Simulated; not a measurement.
Cu(CNMe)(OH) (C₂H₄CuNO), relaxed as a singlet with RKS PBE0-D4/def2-SVP, starting from the GFN2-xTB geometry. Force threshold 0.02 eV/Å.

Start:

Cartesian coordinates in Å:
```
Cu 1.271 -1.014 1.354
C 0.220 -0.128 0.280
N -0.483 0.458 -0.444
C -1.320 1.151 -1.308
H -1.522 2.143 -0.900
H -2.259 0.607 -1.422
H -0.836 1.251 -2.282
O 2.291 -1.802 2.467
H 2.639 -2.666 2.254
```

Question: Estimate the energy that the relaxation releases and the steps that it takes.

Answer: 2.4 kcal/mol, in 7 steps; 15 s on 4 threads of Arm Neoverse V1 on a shared host. No frequencies were taken in this run, so the end may be a saddle point.

Question: Does the start keep its bonding?

Answer: By distances, no bond broke or formed. The bond that changes most is Cu1–O8, from 1.70 to 1.78 Å (atoms count from 1).

Question: Predict the relaxed structure.

Answer: 
```xyz
9

Cu    1.2977   -1.0090    1.4073
C     0.2106   -0.1034    0.2875
N    -0.4924    0.4704   -0.4482
C    -1.3381    1.1629   -1.3303
H    -1.5532    2.1663   -0.9344
H    -2.2854    0.6172   -1.4519
H    -0.8561    1.2640   -2.3139
O     2.3646   -1.8534    2.5500
H     2.6524   -2.7148    2.2338
```
Bond lengths: 2 × C–N 1.17 to 1.40 Å; 1 × C–Cu 1.80 Å; 1 × Cu–O 1.78 Å; 3 × C–H 1.10 Å; 1 × H–O 0.96 Å.
